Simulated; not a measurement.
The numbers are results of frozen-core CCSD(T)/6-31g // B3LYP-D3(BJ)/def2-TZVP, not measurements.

Input:
```yaml
crystal:
  periodic: [false, false, false]
  atoms:
    - { symbol: C, position_ang: [1.38035, 0.074568, -0.146661] }
    - { symbol: N, position_ang: [0.016077, 0.003541, -0.23125] }
    - { symbol: Al, position_ang: [-1.907398, -0.109589, -0.355138] }
    - { symbol: H, position_ang: [1.703983, 0.017015, 0.908414] }
    - { symbol: H, position_ang: [1.737639, 1.037652, -0.556423] }
    - { symbol: H, position_ang: [1.852155, -0.746106, -0.713564] }
    - { symbol: H, position_ang: [-2.521033, 0.906497, 0.647145] }
    - { symbol: H, position_ang: [-2.261779, -1.183582, -1.420446] }
basis:
  gaussian: { orbitals: "6-31g" }
correlation:
  method: ccsd_t
total_charge: 1
magnetization:
  spin_polarized: true
  initial_magnetization: 2
```

Output:

```
WARN dft: RAYON_NUM_THREADS=2 ignored (pool sized by the plan → 2); use --threads N
Functional definition: HF
557 factors; integrals over basis functions are off by at most 1.9e-4 eV
mean field evaluation 1: about -9156.0789 eV, gradient 3.0e1 eV
mean field evaluation 2: about -9156.0818 eV, gradient 3.0e1 eV
mean field evaluation 4: about -9163.6994 eV, gradient 5.7e0 eV
mean field evaluation 8: about -9164.3546 eV, gradient 1.5e-1 eV
mean field evaluation 16: about -9163.6982 eV, gradient 5.7e0 eV
mean field evaluation 32: about -9154.1013 eV, gradient 3.1e1 eV
mean field evaluation 64: about -9156.7435 eV, gradient 4.4e-2 eV
mean field evaluation 96: about -9154.9117 eV, gradient 6.9e-1 eV
mean field -9164.35452134 eV, -336.7838168367 hartree, gradient 2.2e-6 eV, S^2 2.026573; 1 other end points of the search recorded, 0 dependent functions left out
7 core orbitals not correlated
reference -9164.35452134 eV, -336.7838168367 hartree; 9, 7 occupied and 25, 27 virtual orbitals, 557 factors
second order -4.81963514 eV of doubles, -0.00000000 eV of singles
cycle   1  -5.49902921 eV  change   -6.8e-1 eV  update   7.6e-2
cycle   2  -5.86602909 eV  change   -3.7e-1 eV  update   3.2e-2
cycle   3  -5.92242023 eV  change   -5.6e-2 eV  update   1.4e-2
cycle   4  -5.92369750 eV  change   -1.3e-3 eV  update   6.2e-3
cycle   5  -5.92556387 eV  change   -1.9e-3 eV  update   2.3e-3
cycle   6  -5.92558706 eV  change   -2.3e-5 eV  update   6.8e-4
cycle   7  -5.92561988 eV  change   -3.3e-5 eV  update   3.1e-4
cycle   8  -5.92565410 eV  change   -3.4e-5 eV  update   1.2e-4
cycle   9  -5.92563774 eV  change    1.6e-5 eV  update   5.9e-5
cycle  10  -5.92564321 eV  change   -5.5e-6 eV  update   2.5e-5
cycle  11  -5.92564904 eV  change   -5.8e-6 eV  update   1.0e-5
perturbative correction -0.11423265 eV, -0.0041979723 hartree
Total energy: -9170.39440303 eV, -337.0057783946 hartree
```
